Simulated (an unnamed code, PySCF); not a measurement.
This triplet is an excited state, 0.42 eV above the relaxed singlet at the level PBE-D3(BJ)/def2-TZVP // PBE-D3(BJ)/def2-SVP (PySCF).

Calculation: the unnamed code with PBE-D3(BJ)/def2-SVP. No frequencies were computed at this level.

Unnamed-code input:
```yaml
crystal:
  periodic: [false, false, false]
  atoms:
    - { symbol: Ni, position_ang: [-0.065194, 0.297173, -0.060651] }
    - { symbol: C, position_ang: [1.891467, 0.123841, -1.303149] }
    - { symbol: N, position_ang: [1.809709, -0.349864, -0.079893] }
    - { symbol: N, position_ang: [0.742944, 0.35861, -1.8948] }
    - { symbol: H, position_ang: [2.857696, 0.281459, -1.804438] }
    - { symbol: H, position_ang: [2.664748, -0.466888, 0.448493] }
    - { symbol: H, position_ang: [0.772977, 0.722557, -2.839266] }
    - { symbol: C, position_ang: [-1.881347, -0.170089, 1.312465] }
    - { symbol: N, position_ang: [-1.515362, -0.991137, 0.353677] }
    - { symbol: N, position_ang: [-0.977459, 0.710001, 1.676738] }
    - { symbol: H, position_ang: [-2.866888, -0.239844, 1.795836] }
    - { symbol: H, position_ang: [-2.204322, -1.631022, -0.020291] }
    - { symbol: H, position_ang: [-1.22908, 1.355634, 2.415171] }
basis:
  gaussian: { orbitals: def2-svp }
hamiltonian:
  xc: pbe
  dispersion: d3bj
relax:
  max_steps: 150
magnetization:
  spin_polarized: true
  initial_magnetization: 2
```

Output:

```
[...]
these checks for a lower state are left out or cut short: starts, cluster_reference, orbital_swaps, neighbouring_geometries, increment
1744 factors; their error is unknown
mean field -49148.40580589 eV, -1806.1705993806 hartree, gradient 8.2e-6 eV, S^2 2.002701; 0 other end points of the search recorded, 0 dependent functions left out
reference -49148.40586132 eV, -1806.1706014175 hartree; 38, 36 occupied and 107, 109 virtual orbitals, 1744 factors
relax step  16: F+E_penalty+E_count = -49148.69628569 eV  Δ(F+E_penalty+E_count) = +3.500e-4 eV  max|allowed force component| = 1.669e-1 eV/Å  Δτ_max = 0.1040 Å  (50 SCF iters, rejected (line search))
these checks for a lower state are left out or cut short: starts, cluster_reference, orbital_swaps, neighbouring_geometries, increment
1744 factors; their error is unknown
mean field evaluation 256: about -49148.4071 eV, gradient 1.5e-3 eV
mean field -49148.40713295 eV, -1806.1706481489 hartree, gradient 1.6e-5 eV, S^2 2.002669; 0 other end points of the search recorded, 0 dependent functions left out
reference -49148.40718842 eV, -1806.1706501874 hartree; 38, 36 occupied and 107, 109 virtual orbitals, 1744 factors
relax step  17: F+E_penalty+E_count = -49148.69715664 eV  Δ(F+E_penalty+E_count) = -5.210e-4 eV  max|allowed force component| = 2.176e-2 eV/Å  Δτ_max = 0.0504 Å  (48 SCF iters, accepted)
these checks for a lower state are left out or cut short: starts, cluster_reference, orbital_swaps, neighbouring_geometries, increment
1744 factors; their error is unknown
mean field -49148.40747368 eV, -1806.1706606706 hartree, gradient 5.3e-6 eV, S^2 2.002701; 0 other end points of the search recorded, 0 dependent functions left out
reference -49148.40752917 eV, -1806.1706627098 hartree; 38, 36 occupied and 107, 109 virtual orbitals, 1744 factors
relax step  18: F+E_penalty+E_count = -49148.69768801 eV  Δ(F+E_penalty+E_count) = -5.314e-4 eV  max|allowed force component| = 1.294e-1 eV/Å  Δτ_max = 0.0716 Å  (51 SCF iters, accepted)
these checks for a lower state are left out or cut short: starts, cluster_reference, orbital_swaps, neighbouring_geometries, increment
1744 factors; their error is unknown
mean field -49148.40880777 eV, -1806.1707096974 hartree, gradient 8.9e-6 eV, S^2 2.002717; 0 other end points of the search recorded, 0 dependent functions left out
reference -49148.40886331 eV, -1806.1707117387 hartree; 38, 36 occupied and 107, 109 virtual orbitals, 1744 factors
relax step  19: F+E_penalty+E_count = -49148.69883332 eV  Δ(F+E_penalty+E_count) = -1.145e-3 eV  max|allowed force component| = 1.353e-1 eV/Å  Δτ_max = 0.0412 Å  (48 SCF iters, accepted)
these checks for a lower state are left out or cut short: starts, cluster_reference, orbital_swaps, neighbouring_geometries, increment
1744 factors; their error is unknown
mean field evaluation 288: about -49148.5151 eV, gradient 2.7e-2 eV
mean field -49148.41116496 eV, -1806.1707963227 hartree, gradient 1.0e-5 eV, S^2 2.002911; 0 other end points of the search recorded, 0 dependent functions left out
reference -49148.41122069 eV, -1806.1707983706 hartree; 38, 36 occupied and 107, 109 virtual orbitals, 1744 factors
relax step  20: F+E_penalty+E_count = -49148.70028832 eV  Δ(F+E_penalty+E_count) = -1.455e-3 eV  max|allowed force component| = 2.787e-1 eV/Å  Δτ_max = 0.1915 Å  (55 SCF iters, accepted)
these checks for a lower state are left out or cut short: starts, cluster_reference, orbital_swaps, neighbouring_geometries, increment
1744 factors; their error is unknown
mean field -49148.41915673 eV, -1806.1710900148 hartree, gradient 1.6e-5 eV, S^2 2.002925; 0 other end points of the search recorded, 0 dependent functions left out
reference -49148.41921242 eV, -1806.1710920614 hartree; 38, 36 occupied and 107, 109 virtual orbitals, 1744 factors
relax step  21: F+E_penalty+E_count = -49148.70846472 eV  Δ(F+E_penalty+E_count) = -8.176e-3 eV  max|allowed force component| = 1.679e-1 eV/Å  Δτ_max = 0.0156 Å  (50 SCF iters, accepted)
these checks for a lower state are left out or cut short: starts, cluster_reference, orbital_swaps, neighbouring_geometries, increment
1744 factors; their error is unknown
mean field evaluation 320: about -49148.4422 eV, gradient 2.1e-5 eV
mean field -49148.44224027 eV, -1806.1719383194 hartree, gradient 8.1e-6 eV, S^2 2.003210; 0 other end points of the search recorded, 0 dependent functions left out
reference -49148.44229630 eV, -1806.1719403782 hartree; 38, 36 occupied and 107, 109 virtual orbitals, 1744 factors
relax step  22: F+E_penalty+E_count = -49148.73070796 eV  Δ(F+E_penalty+E_count) = -2.224e-2 eV  max|allowed force component| = 1.972e-1 eV/Å  Δτ_max = 0.2000 Å  (55 SCF iters, accepted)
these checks for a lower state are left out or cut short: starts, cluster_reference, orbital_swaps, neighbouring_geometries, increment
1744 factors; their error is unknown
mean field -49148.47485734 eV, -1806.1731369745 hartree, gradient 6.6e-6 eV, S^2 2.003914; 0 other end points of the search recorded, 0 dependent functions left out
reference -49148.47491358 eV, -1806.1731390413 hartree; 38, 36 occupied and 107, 109 virtual orbitals, 1744 factors
relax step  23: F+E_penalty+E_count = -49148.76251101 eV  Δ(F+E_penalty+E_count) = -3.180e-2 eV  max|allowed force component| = 2.342e-1 eV/Å  Δτ_max = 0.2000 Å  (55 SCF iters, accepted)
these checks for a lower state are left out or cut short: starts, cluster_reference, orbital_swaps, neighbouring_geometries, increment
1744 factors; their error is unknown
mean field -49148.49625361 eV, -1806.1739232729 hartree, gradient 1.6e-5 eV, S^2 2.004670; 0 other end points of the search recorded, 0 dependent functions left out
reference -49148.49630978 eV, -1806.1739253370 hartree; 38, 36 occupied and 107, 109 virtual orbitals, 1744 factors
relax step  24: F+E_penalty+E_count = -49148.78330662 eV  Δ(F+E_penalty+E_count) = -2.080e-2 eV  max|allowed force component| = 4.820e-1 eV/Å  Δτ_max = 0.1950 Å  (56 SCF iters, accepted)
these checks for a lower state are left out or cut short: starts, cluster_reference, orbital_swaps, neighbouring_geometries, increment
1744 factors; their error is unknown
mean field evaluation 352: about -49148.5163 eV, gradient 6.7e-3 eV
mean field -49148.51625831 eV, -1806.1746584322 hartree, gradient 1.6e-5 eV, S^2 2.004830; 0 other end points of the search recorded, 0 dependent functions left out
reference -49148.51631448 eV, -1806.1746604963 hartree; 38, 36 occupied and 107, 109 virtual orbitals, 1744 factors
relax step  25: F+E_penalty+E_count = -49148.80315568 eV  Δ(F+E_penalty+E_count) = -1.985e-2 eV  max|allowed force component| = 3.650e-1 eV/Å  Δτ_max = 0.0706 Å  (51 SCF iters, accepted)
these checks for a lower state are left out or cut short: starts, cluster_reference, orbital_swaps, neighbouring_geometries, increment
1744 factors; their error is unknown
mean field -49148.55576981 eV, -1806.1761104530 hartree, gradient 1.6e-5 eV, S^2 2.005255; 0 other end points of the search recorded, 0 dependent functions left out
reference -49148.55582623 eV, -1806.1761125263 hartree; 38, 36 occupied and 107, 109 virtual orbitals, 1744 factors
relax step  26: F+E_penalty+E_count = -49148.84225279 eV  Δ(F+E_penalty+E_count) = -3.910e-2 eV  max|allowed force component| = 1.141e-1 eV/Å  Δτ_max = 0.2000 Å  (55 SCF iters, accepted)
these checks for a lower state are left out or cut short: starts, cluster_reference, orbital_swaps, neighbouring_geometries, increment
1744 factors; their error is unknown
mean field -49148.54072436 eV, -1806.1755575427 hartree, gradient 1.8e-5 eV, S^2 2.005489; 0 other end points of the search recorded, 0 dependent functions left out
reference -49148.54078082 eV, -1806.1755596176 hartree; 38, 36 occupied and 107, 109 virtual orbitals, 1744 factors
relax step  27: F+E_penalty+E_count = -49148.82753173 eV  Δ(F+E_penalty+E_count) = +1.472e-2 eV  max|allowed force component| = 3.613e-1 eV/Å  Δτ_max = 0.1870 Å  (56 SCF iters, rejected (line search))
these checks for a lower state are left out or cut short: starts, cluster_reference, orbital_swaps, neighbouring_geometries, increment
1744 factors; their error is unknown
mean field evaluation 384: about -49148.5719 eV, gradient 3.3e-5 eV
mean field -49148.57186344 eV, -1806.1767018828 hartree, gradient 1.0e-5 eV, S^2 2.005340; 0 other end points of the search recorded, 0 dependent functions left out
reference -49148.57191975 eV, -1806.1767039522 hartree; 38, 36 occupied and 107, 109 virtual orbitals, 1744 factors
relax step  28: F+E_penalty+E_count = -49148.85793232 eV  Δ(F+E_penalty+E_count) = -1.568e-2 eV  max|allowed force component| = 8.969e-2 eV/Å  Δτ_max = 0.0935 Å  (56 SCF iters, accepted)
these checks for a lower state are left out or cut short: starts, cluster_reference, orbital_swaps, neighbouring_geometries, increment
1744 factors; their error is unknown
mean field -49148.57079499 eV, -1806.1766626180 hartree, gradient 1.6e-5 eV, S^2 2.005610; 0 other end points of the search recorded, 0 dependent functions left out
reference -49148.57085106 eV, -1806.1766646785 hartree; 38, 36 occupied and 107, 109 virtual orbitals, 1744 factors
relax step  29: F+E_penalty+E_count = -49148.85774019 eV  Δ(F+E_penalty+E_count) = +1.921e-4 eV  max|allowed force component| = 3.443e-1 eV/Å  Δτ_max = 0.1000 Å  (53 SCF iters, rejected (line search))
these checks for a lower state are left out or cut short: starts, cluster_reference, orbital_swaps, neighbouring_geometries, increment
1744 factors; their error is unknown
mean field -49148.57747496 eV, -1806.1769081025 hartree, gradient 1.4e-5 eV, S^2 2.005406; 0 other end points of the search recorded, 0 dependent functions left out
reference -49148.57753115 eV, -1806.1769101674 hartree; 38, 36 occupied and 107, 109 virtual orbitals, 1744 factors
relax step  30: F+E_penalty+E_count = -49148.86359606 eV  Δ(F+E_penalty+E_count) = -5.664e-3 eV  max|allowed force component| = 3.650e-2 eV/Å  Δτ_max = 0.0500 Å  (51 SCF iters, accepted)
these checks for a lower state are left out or cut short: starts, cluster_reference, orbital_swaps, neighbouring_geometries, increment
1744 factors; their error is unknown
mean field evaluation 416: about -49148.5806 eV, gradient 5.6e-3 eV
mean field -49148.58062176 eV, -1806.1770237452 hartree, gradient 1.5e-5 eV, S^2 2.005448; 0 other end points of the search recorded, 0 dependent functions left out
reference -49148.58067784 eV, -1806.1770258060 hartree; 38, 36 occupied and 107, 109 virtual orbitals, 1744 factors
relax step  31: F+E_penalty+E_count = -49148.86683360 eV  Δ(F+E_penalty+E_count) = -3.238e-3 eV  max|allowed force component| = 3.537e-2 eV/Å  Δτ_max = 0.0484 Å  (51 SCF iters, accepted)
these checks for a lower state are left out or cut short: starts, cluster_reference, orbital_swaps, neighbouring_geometries, increment
1744 factors; their error is unknown
mean field -49148.58085400 eV, -1806.1770322799 hartree, gradient 1.8e-5 eV, S^2 2.005471; 0 other end points of the search recorded, 0 dependent functions left out
reference -49148.58091000 eV, -1806.1770343378 hartree; 38, 36 occupied and 107, 109 virtual orbitals, 1744 factors
relax step  32: F+E_penalty+E_count = -49148.86690440 eV  Δ(F+E_penalty+E_count) = -7.080e-5 eV  max|allowed force component| = 1.732e-1 eV/Å  Δτ_max = 0.0674 Å  (51 SCF iters, accepted)
these checks for a lower state are left out or cut short: starts, cluster_reference, orbital_swaps, neighbouring_geometries, increment
1744 factors; their error is unknown
mean field -49148.58272044 eV, -1806.1771008703 hartree, gradient 9.9e-6 eV, S^2 2.005445; 0 other end points of the search recorded, 0 dependent functions left out
reference -49148.58277643 eV, -1806.1771029280 hartree; 38, 36 occupied and 107, 109 virtual orbitals, 1744 factors
relax step  33: F+E_penalty+E_count = -49148.86884812 eV  Δ(F+E_penalty+E_count) = -1.944e-3 eV  max|allowed force component| = 2.960e-3 eV/Å  Δτ_max = 0.0126 Å  (54 SCF iters, accepted)
1744 factors; their error is unknown
mean field evaluation 448: about -48797.4138 eV, gradient 2.9e2 eV
mean field evaluation 480: about -49148.5827 eV, gradient 3.3e-6 eV
mean field evaluation 512: about -49148.0745 eV, gradient 1.2e0 eV
mean field -49148.58272044 eV, -1806.1771008703 hartree, gradient 9.9e-6 eV, S^2 2.005445; 11 other end points of the search recorded, 0 dependent functions left out
reference -49148.58277643 eV, -1806.1771029280 hartree; 38, 36 occupied and 107, 109 virtual orbitals, 1744 factors
Total energy: -49148.86890411 eV, -1806.1876179262 hartree
Atom 0 at    -0.001483     0.006751    -0.001375 Å, force     0.000005     0.002116    -0.000749 eV/Å
Atom 1 at     2.029920     0.178857    -1.301276 Å, force    -0.002137     0.000101    -0.001098 eV/Å
Atom 2 at     1.964271     0.434285     0.001437 Å, force     0.000749    -0.001269     0.001280 eV/Å
Atom 3 at     0.854428    -0.176646    -1.810319 Å, force    -0.000987    -0.002348    -0.001149 eV/Å
Atom 4 at     2.967481     0.253730    -1.901058 Å, force     0.001820     0.002279    -0.001383 eV/Å
Atom 5 at     2.824789     0.714446     0.478392 Å, force    -0.001848    -0.000386     0.001064 eV/Å
Atom 6 at     0.810341    -0.393578    -2.809023 Å, force     0.000241    -0.000449     0.001289 eV/Å
Atom 7 at    -2.029516    -0.180566     1.301590 Å, force     0.002356    -0.002425     0.002960 eV/Å
Atom 8 at    -1.965327    -0.429425    -0.002447 Å, force    -0.000870     0.000027    -0.001697 eV/Å
Atom 9 at    -0.856347     0.185548     1.808488 Å, force     0.000598     0.000977     0.002009 eV/Å
Atom 10 at    -2.963840    -0.270220     1.904417 Å, force    -0.002582     0.002585     0.000112 eV/Å
Atom 11 at    -2.823678    -0.719667    -0.477285 Å, force     0.002253    -0.000047    -0.001076 eV/Å
Atom 12 at    -0.811148     0.396916     2.808349 Å, force     0.000402    -0.001162    -0.001562 eV/Å
Dipole moment:     0.001374    -0.006411     0.001300 e Å
```

Cost: roughly 8 core-minutes.
